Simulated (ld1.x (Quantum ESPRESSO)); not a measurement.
# Pseudopotential generation for Ta (Z = 73): PAW, PBE, fully relativistic.

Input for ld1.x (Quantum ESPRESSO) 7.5:

```
&input
   title='Ta', zed=73., rel=2, dft='PBE', iswitch=3,
   config='[Xe] 4f14 5d3 6s2 6p0', rel_dist='average',
   nld=5, rlderiv=2.60, eminld=-7.0, emaxld=5.0, deld=0.02
 /
 &inputp
   pseudotype=3, lpaw=.true., tm=.true., lloc=-1, rcloc=1.65,
   nlcc=.true., new_core_ps=.true., rcore=1.00,
   which_augfun='BESSEL', rmatch_augfun=1.05,
   file_pseudopw='Ta.UPF', file_wfcaegen='ae.wfc', file_wfcncgen='nc.wfc', file_beta='beta', file_chi='chi', file_wfcusgen='us.wfc'
 /
6
5S  1  0   2.00   0.00  1.85  2.20  0.0
6S  2  0   2.00   0.00  1.85  2.20  0.0
5P  2  1   6.00   0.00  1.80  2.40  0.0
6P  3  1   0.00   0.00  1.80  2.40  0.0
5D  3  2   3.00   0.00  1.30  1.80  0.0
5D  3  2   0.00   3.65  1.30  1.80  0.0
 &test
   configts(1)='5s2 5p6 5d3 6s2 6p0'
 /
```

Command:

```bash
ld1.x < Ta.in > Ta.out
```

The program printed (shortened: banner, matrices, multipoles, cross overlaps and the repeated all-electron block are left out):

```
Program LD1 v.7.5
     --------------------------- All-electron run ----------------------------

     Ta
     dirac relativistic calculation

     atomic number is 73.00
     dft =PBE   lsd =0 sic =0 latt =0  beta=0.20 tr2=1.0E-14
     Exchange-correlation= PBE
                           (   1   4   3   4   0   0   0)
     mesh =1273 r(mesh) = 100.43799 a.u. xmin = -7.00 dx = 0.01250
     1 Ry =  13.60569312 eV, c = 137.03599908

     n l j   nl                  e(Ry)          e(Ha)          e(eV)
     Spin orbit split results
     1 0 0.5 1S 1( 2.00)     -4944.9521     -2472.4760    -67279.5006
     2 0 0.5 2S 1( 2.00)      -849.0128      -424.5064    -11551.4073
     2 1 0.5 2P 1( 2.00)      -811.3017      -405.6509    -11038.3224
     2 1 1.5 2P 1( 4.00)      -717.9350      -358.9675     -9768.0035
     3 0 0.5 3S 1( 2.00)      -194.4815       -97.2408     -2646.0560
     3 1 0.5 3P 1( 2.00)      -177.7435       -88.8717     -2418.3233
     3 1 1.5 3P 1( 4.00)      -157.6429       -78.8214     -2144.8406
     4 0 0.5 4S 1( 2.00)       -39.6501       -19.8251      -539.4676
     4 1 0.5 4P 1( 2.00)       -32.7530       -16.3765      -445.6272
     4 1 1.5 4P 1( 4.00)       -28.1253       -14.0626      -382.6636
     3 2 1.5 3D 1( 4.00)      -129.4248       -64.7124     -1760.9142
     3 2 2.5 3D 1( 6.00)      -125.0473       -62.5237     -1701.3555
     5 0 0.5 5S 1( 2.00)        -5.3532        -2.6766       -72.8340
     5 1 0.5 5P 1( 2.00)        -3.3579        -1.6790       -45.6869
     5 1 1.5 5P 1( 4.00)        -2.7149        -1.3574       -36.9379
     4 2 1.5 4D 1( 4.00)       -16.8038        -8.4019      -228.6276
     4 2 2.5 4D 1( 6.00)       -15.9538        -7.9769      -217.0628
     4 3 2.5 4F 1( 6.00)        -1.8917        -0.9458       -25.7378
     4 3 3.5 4F 1( 8.00)        -1.7460        -0.8730       -23.7560
     5 2 1.5 5D 1( 1.20)        -0.2904        -0.1452        -3.9513
     5 2 2.5 5D 1( 1.80)        -0.2475        -0.1237        -3.3672
     6 0 0.5 6S 1( 2.00)        -0.4003        -0.2001        -5.4457
     6 1 0.5 6P 1( 0.00)        -0.1260        -0.0630        -1.7149
     6 1 1.5 6P 1( 0.00)        -0.0941        -0.0470        -1.2798
     Averaged results
     1 0     1S 1( 2.00)     -4944.9521     -2472.4760    -67279.5006
     2 0     2S 1( 2.00)      -849.0128      -424.5064    -11551.4073
     2 1     2P 1( 6.00)      -749.0573      -374.5286    -10191.4432
     3 0     3S 1( 2.00)      -194.4815       -97.2408     -2646.0560
     3 1     3P 1( 6.00)      -164.3431       -82.1715     -2236.0015
     4 0     4S 1( 2.00)       -39.6501       -19.8251      -539.4676
     4 1     4P 1( 6.00)       -29.6678       -14.8339      -403.6515
     3 2     3D 1(10.00)      -126.7983       -63.3992     -1725.1790
     5 0     5S 1( 2.00)        -5.3532        -2.6766       -72.8340
     5 1     5P 1( 6.00)        -2.9292        -1.4646       -39.8542
     4 2     4D 1(10.00)       -16.2938        -8.1469      -221.6887
     4 3     4F 1(14.00)        -1.8085        -0.9042       -24.6053
     5 2     5D 1( 3.00)        -0.2647        -0.1323        -3.6008
     6 0     6S 1( 2.00)        -0.4003        -0.2001        -5.4457
     6 1     6P 1( 0.00)        -0.1047        -0.0524        -1.4249

     final scf error:  4.1E-15 reached in  30 iterations

     Etot =  -31251.802981 Ry,  -15625.901490 Ha, -425202.440895 eV

     Ekin =   35090.882548 Ry,   17545.441274 Ha,  477435.779362 eV
     Encl =  -77954.680676 Ry,  -38977.340338 Ha,-1060627.462775 eV
     Eh   =   12246.675358 Ry,    6123.337679 Ha,  166624.506701 eV
     Exc  =    -634.680211 Ry,    -317.340106 Ha,   -8635.264184 eV

     normalization and overlap integrals

     s(1S/1S) =  1.000000  <r> =   0.0187  <r2> =    0.0005  r(max) =   0.0116
     s(2S/2S) =  1.000000  <r> =   0.0783  <r2> =    0.0073  r(max) =   0.0670
     s(2P/2P) =  1.000000  <r> =   0.0649  <r2> =    0.0052  r(max) =   0.0503
     s(2P/2P) =  1.000000  <r> =   0.0727  <r2> =    0.0064  r(max) =   0.0570
     s(3S/3S) =  1.000000  <r> =   0.2043  <r2> =    0.0478  r(max) =   0.1891
     s(3P/3P) =  1.000000  <r> =   0.1942  <r2> =    0.0440  r(max) =   0.1776
     s(3P/3P) =  1.000000  <r> =   0.2088  <r2> =    0.0506  r(max) =   0.1915
     s(4S/4S) =  1.000000  <r> =   0.4586  <r2> =    0.2377  r(max) =   0.4315
     s(4P/4P) =  1.000000  <r> =   0.4645  <r2> =    0.2458  r(max) =   0.4315
     s(4P/4P) =  1.000000  <r> =   0.4975  <r2> =    0.2818  r(max) =   0.4593
     s(3D/3D) =  1.000000  <r> =   0.1829  <r2> =    0.0393  r(max) =   0.1491
     s(3D/3D) =  1.000000  <r> =   0.1874  <r2> =    0.0411  r(max) =   0.1529
     s(5S/5S) =  1.000000  <r> =   1.1010  <r2> =    1.3637  r(max) =   0.9847
     s(5P/5P) =  1.000000  <r> =   1.2204  <r2> =    1.6912  r(max) =   1.0613
     s(5P/5P) =  1.000000  <r> =   1.3277  <r2> =    2.0044  r(max) =   1.1440
     s(4D/4D) =  1.000000  <r> =   0.5165  <r2> =    0.3096  r(max) =   0.4536
     s(4D/4D) =  1.000000  <r> =   0.5279  <r2> =    0.3233  r(max) =   0.4651
     s(4F/4F) =  1.000000  <r> =   0.6339  <r2> =    0.5114  r(max) =   0.4369
     s(4F/4F) =  1.000000  <r> =   0.6449  <r2> =    0.5307  r(max) =   0.4424
     s(5D/5D) =  1.000000  <r> =   2.1937  <r2> =    5.9456  r(max) =   1.5443
     s(5D/5D) =  1.000000  <r> =   2.3068  <r2> =    6.6140  r(max) =   1.6033
     s(6S/6S) =  1.000000  <r> =   3.3006  <r2> =   12.4450  r(max) =   2.7789
     s(6P/6P) =  1.000000  <r> =   4.5895  <r2> =   24.6673  r(max) =   3.6130
     s(6P/6P) =  1.000000  <r> =   5.1173  <r2> =   30.7166  r(max) =   3.9930

     ------------------------ End of All-electron run ------------------------

     --------------------- Generating PAW atomic setup --------------------

      Generating local potential from pseudized AE potential:
      Matching radius rcloc =   1.6500

      Local pseudo, rcloc= 1.665 Estimated cut-off energy=     9.07 Ry

      Computing core charge for nlcc:

       r > 1.01 : true rho core
      Core charge pseudized with two Bessel functions
      Integrated core pseudo-charge :  19.24

     Fully relativistic calculation: |psi|^2

     Wfc 5S LC norm =  0.99960216 SC norm =  0.00039782 missing  0.00000002
     Speed at rcutus      0.376 a.u.,  v/c =  0.002745,  (v/c)^2 = -0.00000754

     Wfc 6S LC norm =  0.99995632 SC norm =  0.00004106 missing  0.00000262
     Speed at rcutus      0.612 a.u.,  v/c =  0.004467,  (v/c)^2 =  0.00001995

     Wfc 5P LC norm =  0.99967727 SC norm =  0.00032269 missing  0.00000004
     Speed at rcutus      0.300 a.u.,  v/c =  0.002189,  (v/c)^2 = -0.00000479

     Wfc 5P LC norm =  0.99972485 SC norm =  0.00027490 missing  0.00000025
     Speed at rcutus      0.329 a.u.,  v/c =  0.002403,  (v/c)^2 = -0.00000577

     Wfc 6P LC norm =  0.99997861 SC norm =  0.00002092 missing  0.00000047
     Speed at rcutus      0.406 a.u.,  v/c =  0.002966,  (v/c)^2 =  0.00000880

     Wfc 6P LC norm =  0.99998289 SC norm =  0.00001417 missing  0.00000295
     Speed at rcutus      0.320 a.u.,  v/c =  0.002333,  (v/c)^2 =  0.00000544

     Wfc 5D LC norm =  0.99989261 SC norm =  0.00010736 missing  0.00000003
     Speed at rcutus      1.086 a.u.,  v/c =  0.007927,  (v/c)^2 =  0.00006284

     Wfc 5D LC norm =  0.99990207 SC norm =  0.00009352 missing  0.00000441
     Speed at rcutus      1.076 a.u.,  v/c =  0.007853,  (v/c)^2 =  0.00006167
      Wfc-us  5S rcutus= 2.191  Estimated cut-off energy=    12.13 Ry
      Wfc-us  6S rcutus= 2.191  Estimated cut-off energy=    24.71 Ry
      Wfc-us  5P rcutus= 2.422  Estimated cut-off energy=    15.18 Ry
      Wfc-us  5P rcutus= 2.422  Estimated cut-off energy=    14.92 Ry
      Wfc-us  6P rcutus= 2.422  Estimated cut-off energy=    11.55 Ry
      Wfc-us  6P rcutus= 2.422  Estimated cut-off energy=    27.98 Ry
      Wfc-us  5D rcutus= 1.794  Estimated cut-off energy=    34.94 Ry
      Wfc-us  5D rcutus= 1.794  Estimated cut-off energy=    34.81 Ry
      Wfc-us  5D rcutus= 1.794  Estimated cut-off energy=    55.90 Ry
      Wfc-us  5D rcutus= 1.794  Estimated cut-off energy=    54.20 Ry

     Required augmentation: BESSEL   radius:    1.050000
     Suggested rho cutoff for augmentation:  88.14 Ry

     Estimated PAW energy = -731.024883 Ryd

     ------------------- End of pseudopotential generation -------------------

     Computing logarithmic derivative in   2.59428
     Computing logarithmic derivative in   2.59428
     Computing the partial wave expansion
     R is outside the sphere for l=    0 j= 0.50
     R is outside the sphere for l=    0 j= 0.50
     R is outside the sphere for l=    1 j= 0.50
     R is outside the sphere for l=    1 j= 0.50
     R is outside the sphere for l=    1 j= 1.50
     R is outside the sphere for l=    1 j= 1.50
     R is outside the sphere for l=    2 j= 1.50
     R is outside the sphere for l=    2 j= 1.50
     R is outside the sphere for l=    2 j= 2.50
     R is outside the sphere for l=    2 j= 2.50

     ---------------------- Testing the pseudopotential ----------------------

     Ta
     dirac relativistic calculation

     atomic number is 73.00   valence charge is 13.00
     dft = SLA  PW   PBX  PBC   lsd =0 sic =0 latt =0  beta=0.20 tr2=1.0E-14
     mesh =1273 r(mesh) = 100.43799 xmin = -7.00 dx = 0.01250

     n l  j  nl             e AE (Ry)       e PS (Ry)    De AE-PS (Ry)
     1 0 0.5 5S   1( 2.00)       -5.35320       -5.35317       -0.00003
     2 1 0.5 5P   1( 2.00)       -3.35793       -3.35789       -0.00003
     2 1 1.5 5P   1( 4.00)       -2.71489       -2.71486       -0.00003
     3 2 1.5 5D   1( 1.20)       -0.29042       -0.29040       -0.00001
     3 2 2.5 5D   1( 1.80)       -0.24748       -0.24748       -0.00000
     2 0 0.5 6S   1( 2.00)       -0.40025       -0.40026        0.00001
     3 1 0.5 6P   1( 0.00)       -0.12604       -0.12604       -0.00000
     3 1 1.5 6P   1( 0.00)       -0.09407       -0.09407        0.00000

     eps = 6.3E-15  iter =  6

     Etot =  -31251.802981 Ry,  -15625.901490 Ha, -425202.440895 eV
     Etotps =  -731.024849 Ry,    -365.512424 Ha,   -9946.099756 eV

     Ekin =     234.400872 Ry,     117.200436 Ha,    3189.186336 eV
     Encl =    -420.898495 Ry,    -210.449247 Ha,   -5726.615753 eV
     Ehrt =      90.153147 Ry,      45.076574 Ha,    1226.596055 eV
     Ecxc =    -634.680374 Ry,    -317.340187 Ha,   -8635.266393 eV
     (Ecc =     -54.479679 Ry,     -27.239839 Ha,    -741.233794 eV)

     ---------------------- End of pseudopotential test ----------------------
```

Generation and configuration tests took about 2.9 s on one core of a shared server CPU.
